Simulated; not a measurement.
Lu, 71 electrons, occupied as [Kr] 4d10 4f14 5s2 5p5 5d2 6s2 (not the ground configuration).

All-electron calculation, scalar-relativistic Kohn-Sham, MS2 meta-GGA, spin-polarised, spherical densities, finite nucleus; open shells are filled with parallel spins first (spin-orbit coupling, left out, can overturn this in heavy ions); meta-GGA in the generalised Kohn-Sham scheme; Fermi nuclear charge, rms radius 5.37 fm. Program: a radial shooting solver on a logarithmic mesh with Libxc functionals.

Energy parts (eV):
| part | energy |
|---|---|
| total | -396195.24 |
| kinetic | 432822.18 |
| electron-nucleus | -976091.52 |
| Hartree | 155211.55 |
| exchange-correlation | -8137.45 |

Orbitals (lengths in bohr, moments of r in powers of bohr; <r^-3> diverges for s and p1/2):
orbital	occ.	eigenvalue (eV)	<r^-3>
1s up	1	-63277.76	-
1s down	1	-63277.68	-
2s up	1	-10782.89	-
2s down	1	-10782.83	-
2p up	3	-9481.237	16850
2p down	3	-9481.140	16850
3s up	1	-2451.229	-
3s down	1	-2451.200	-
3p up	3	-2059.097	3697
3p down	3	-2059.049	3696
3d up	5	-1589.567	482.8
3d down	5	-1589.487	482.8
4s up	1	-492.8127	-
4s down	1	-492.7044	-
4p up	3	-363.9811	837.6
4p down	3	-363.8859	837.3
4d up	5	-195.9943	92.74
4d down	5	-195.8552	92.79
4f up	7	-12.5866	13.85
4f down	7	-12.1101	14.05
5s up	1	-64.2565	-
5s down	1	-62.7913	-
5p up	3	-34.6224	105.6
5p down	2	-32.8580	107.6
5d up	2	-3.2860	4.029
5d down	0	-1.6178	3.498
6s up	1	-5.3945	-
6s down	1	-4.5318	-

The highest occupied level is 5d up at -3.286 eV. Summed over all electrons, <r^2> = 73.67 bohr^2, which gives a Langevin (diamagnetic) susceptibility term of -58.3 x 10^-6 cm^3/mol. The density falls to 0.001 e/bohr^3 at r = 5.02 bohr. The electron density at the nucleus is 1.176e+06 e/bohr^3 (large components only). Spin moment in Bohr magnetons: 3.

Cost: the run behind this took 0.32 s of wall time on one thread (processor not recorded).
